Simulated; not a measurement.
Task: Coulomb parameter of the 5d shell of the mercury ion Hg+ in the model configuration [Xe] 4f14 5d9.5 6s1.5, as a second difference U = [E(n + 0.25) + E(n - 0.25) - 2 E(n)] / (0.25)^2 with all orbitals relaxed. "Bare": the charge of the atom changes with n. "Screened": the 6s shell takes up the change at fixed total charge, which measures U(5d,5d) + U(6s,6s) - 2 U(5d,6s). All-electron calculation, scalar-relativistic Kohn-Sham, r2SCAN, spin-unpolarised, spherical densities, finite nucleus; meta-GGA in the generalised Kohn-Sham scheme; Fermi nuclear charge, rms radius 5.4648 fm. Program: a radial shooting solver on a logarithmic mesh with Libxc functionals. Estimate both.

Result: U(bare) = 12.286 eV, U(screened by 6s) = 1.205 eV, against the Slater integral F0(5d,5d) = 17.063 eV with frozen orbitals.

Run times: 5 timed runs behind this took 0.18 to 0.19 s of wall time each (median 0.19 s), on one thread (processor not recorded).
